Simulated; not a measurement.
`c1ccc(-c2ccc(-c3cccnc3)nc2)nc1`. Total charge 0; triplet. Geometry PBE-D4/def2-SVP, that of the neutral singlet; atoms count from 1.

```xyz
29

C    -2.247    4.721    1.797
C    -1.126    4.273    2.511
C    -0.500    3.085    2.117
C    -1.013    2.368    1.010
C    -0.404    1.101    0.534
C     0.726    0.501    1.127
C     1.232   -0.694    0.612
C     0.602   -1.290   -0.504
C     1.077   -2.559   -1.111
C     0.402   -3.100   -2.227
C     0.857   -4.294   -2.791
C     1.978   -4.922   -2.221
N     2.637   -4.428   -1.161
C     2.192   -3.283   -0.628
N    -0.482   -0.718   -1.076
C    -0.959    0.422   -0.579
N    -2.094    2.808    0.328
C    -2.685    3.944    0.711
H    -2.770    5.649    2.071
H    -0.741    4.844    3.369
H     0.379    2.723    2.669
H     1.221    0.960    1.995
H     2.112   -1.155    1.079
H    -0.469   -2.555   -2.619
H     0.351   -4.738   -3.662
H     2.367   -5.867   -2.644
H     2.765   -2.914    0.242
H    -1.843    0.861   -1.069
H    -3.565    4.259    0.121
```

Single mean-field runs in def2-TZVP are fitted with def2-universal-jkfit. At PBE0-D4/def2-TZVP a singlet of charge 0 lies 2.90 eV below the triplet at the same geometry.

(1) Estimate the Mulliken populations from the PBE0/def2-TZVP orbitals of the program.

(2) Where does the spin sit?

(3) And the Mayer bond orders between heavy atoms (over 0.3)?

Results:

(1) 
```
atom  charge (e)  spin (α − β)
  C1       -0.10          0.28
  C2       -0.11         -0.11
  C3       -0.22          0.21
  C4        0.23         -0.03
  C5        0.15          0.45
  C6       -0.21          0.05
  C7       -0.20          0.13
  C8        0.32          0.44
  C9        0.02         -0.03
 C10       -0.22          0.19
 C11       -0.08         -0.11
 C12       -0.05          0.27
 N13       -0.20         -0.10
 C14       -0.08          0.21
 N15       -0.21          0.00
 C16       -0.13          0.16
 N17       -0.23          0.15
 C18       -0.08         -0.09
 H19        0.13         -0.02
 H20        0.13          0.00
 H21        0.12         -0.01
 H22        0.11         -0.01
 H23        0.11         -0.01
 H24        0.15         -0.01
 H25        0.13          0.00
 H26        0.13         -0.02
 H27        0.11         -0.01
 H28        0.15         -0.01
 H29        0.12          0.00
```
Mulliken values depend strongly on the basis.

(2) Summed by element: C 2.03, N 0.05, H -0.07, of 2 unpaired in all. Largest on single atoms: C5 0.45, C8 0.44, C1 0.28.

(3) C1–C2 1.38 (1.40 Å); C1–C18 1.33 (1.41 Å); C2–C3 1.52 (1.40 Å); C3–C4 1.29 (1.41 Å); C4–C5 1.17 (1.48 Å); C4–N17 1.28 (1.35 Å); C5–C6 1.10 (1.41 Å); C5–C16 1.08 (1.42 Å); C6–C7 1.68 (1.40 Å); C7–C8 1.10 (1.41 Å); C8–C9 1.15 (1.48 Å); C8–N15 1.16 (1.35 Å); C9–C10 1.28 (1.41 Å); C9–C14 1.23 (1.41 Å); C10–C11 1.53 (1.40 Å); C11–C12 1.33 (1.41 Å); C12–N13 1.43 (1.34 Å); N13–C14 1.58 (1.34 Å); N15–C16 1.76 (1.33 Å); N17–C18 1.60 (1.34 Å).
